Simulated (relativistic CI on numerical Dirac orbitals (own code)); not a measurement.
**What each ingredient does to the levels of Ra⁷⁹⁺**

Base calculation: Dirac-Coulomb-Breit CI, separate exchange-only KLI orbitals for each configuration, a model potential for QED, unscaled Slater integrals.

CI space (outside the closed core 1s2): 2s2 2p5, 2s 2p6, 2s2 2p4 3s, 2p6 3s, 2s2 2p4 3p, 2p6 3p, 2s2 2p4 3d, 2p6 3d, 2s 2p5 3s, 2s 2p5 3p, 2s 2p5 3d, 2s2 2p4 4s, 2s2 2p4 4p, 2s2 2p4 4d, 2s2 2p4 4f, 2s2 2p3 3s2, 2s2 2p3 3s 3p, 2s2 2p4 5s, 2s2 2p3 3s 3d, 2s2 2p4 5p, 2s2 2p3 3p2, 2s2 2p4 5d, 2s2 2p4 5f, 2s2 2p4 5g, 2s 2p5 4s, 2s2 2p3 3p 3d, 2s 2p5 4p, 2s 2p5 4d, 2s 2p5 4f, 2s 2p4 3s2, 2s2 2p3 3d2, 2s 2p4 3s 3p, 2s 2p4 3s 3d, 2s 2p4 3p2, 2s 2p5 5s, 2s 2p4 3p 3d. Levels of other configurations are missing.

Variants: (1) QED terms removed. Shifts of the energy above 2s2 2p5 2P°_3/2, in eV, for the lowest level and the first level of each name with at least 55 % of one term (blank where a level changes its place among those of its configuration and J or its character, or is not in the variant):

| Level | Base | Δ(1) |
| --- | --- | --- |
| 2s2 2p5 2P°_3/2 | 0.0 | 0.0 |
| 2s2 2p5 2P°_1/2 | 3149.8 | -1.1 |
| 2s 2p6 2S_1/2 | 3786.3 | +31.5 |
| 2s2 2p4 3s 4P_5/2 | 11973.3 | -4.1 |
| 2s2 2p4 3s 2P_3/2 | 11987.5 | -4.1 |
| 2s2 2p4 3s 2S_1/2 | 12058.7 | -4.1 |
| 2s2 2p4 3p 2P°_1/2 | 12236.1 | +5.2 |
| 2s2 2p4 3p 4D°_7/2 | 13049.8 | +4.7 |
| 2s2 2p4 3d 2D_3/2 | 13315.6 | +6.9 |
| 2s2 2p4 3d 4F_9/2 | 13431.2 | +6.4 |
| 2s2 2p4 3d 2P_1/2 | 13449.6 | +6.4 |
| 2s2 2p4 3s 4P_3/2 | 15142.2 | -5.1 |
| 2s2 2p4 3s 2P_1/2 | 15154.5 | -5.1 |
| 2s2 2p4 3s 2D_5/2 | 15161.4 | -5.1 |
| 2s2 2p4 3s 2D_3/2 | 15170.3 | -5.1 |
| 2s 2p5 3s 4P°_5/2 | 15687.5 | +27.7 |
| 2s 2p5 3s 2P°_3/2 | 15724.0 | +27.6 |
| 2s 2p5 3s 2P°_1/2 | 15808.5 | +27.7 |
| 2s 2p5 3p 2D_3/2 | 15986.7 | +36.8 |
| 2s2 2p4 3p 2F°_7/2 | 16233.9 | +3.7 |
| 2s2 2p4 3d 4D_1/2 | 16393.7 | +5.8 |
| 2s2 2p4 3d 4F_5/2 | 16411.7 | +5.8 |

At this charge energies of transitions that change n are usually good to better than 1 %, and those within a shell (Δn = 0) to a few per cent.

Ionisation energy from the two ground configurations alone: base 23298.6 eV; QED terms removed 23305.4 eV. The NIST ASD value (theoretical) is 23300 eV.

LS names give the leading component of a level, which can be under half, so a name can repeat, a term be missing and a line seem to break the LS rules.

Of two timed runs behind this, the shorter needed 0.94 s of wall time and the longer 2.3 s, on one thread (processor not recorded).
